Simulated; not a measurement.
# Worked example: vertical energy of the triplet above the singlet of C3H3BN2 (SMILES CB(C#N)C#N)

The species is C3H3BN2 (9 atoms), meant as a singlet with charge 0. As SMILES, `CB(C#N)C#N`. Geometry: relaxed at PBE0-D4/def2-TZVP.

```xyz
9

C    -0.3940   -0.5809    0.9852
B     0.1615    0.1584   -0.2510
C     0.8280   -0.5990   -1.4041
N     1.3274   -1.1985   -2.2523
C     0.0222    1.6763   -0.4065
N    -0.0948    2.8197   -0.4906
H    -1.4339   -0.8437    0.7302
H     0.1167   -1.5213    1.1941
H    -0.4447    0.0428    1.8780
```

Both states at this one shape; open shells run unrestricted unless said. 1 Eh = 27.2114 eV.

```tsv
level	program	singlet C3H3BN2 (Eh)	triplet C3H3BN2 (Eh)
revPBE/def2-SVP	unnamed code	-250.208722	-250.062370
r2SCAN/def2-SVP	unnamed code	-250.117480	-249.967489
PBE0/def2-SVP	unnamed code	-249.965614	-249.801479
```

Work out the vertical gap, second state less first, at each level.


1. revPBE/def2-SVP: -250.062370 − (-250.208722) = 0.146352 Eh = 3.98 eV.
2. r2SCAN/def2-SVP: -249.967489 − (-250.117480) = 0.149991 Eh = 4.08 eV.
3. PBE0/def2-SVP: -249.801479 − (-249.965614) = 0.164135 Eh = 4.47 eV.

No measured value is set beside it here; the levels span 3.98 to 4.47 eV.

Timing: 6 timed runs behind this (inputs of 9 atoms) needed 3 to 18 s of wall time each (median 10 s), on one thread of AMD EPYC 9R45 (Zen 5) or Arm Neoverse V1. Launch command of the longest: `dft run job.yaml --threads 1 --pin off --max-ram 3480MiB --events-out events.jsonl --progress --plain --runs-dir runs`. The hosts were shared, so the times are rough. The program was a development build.
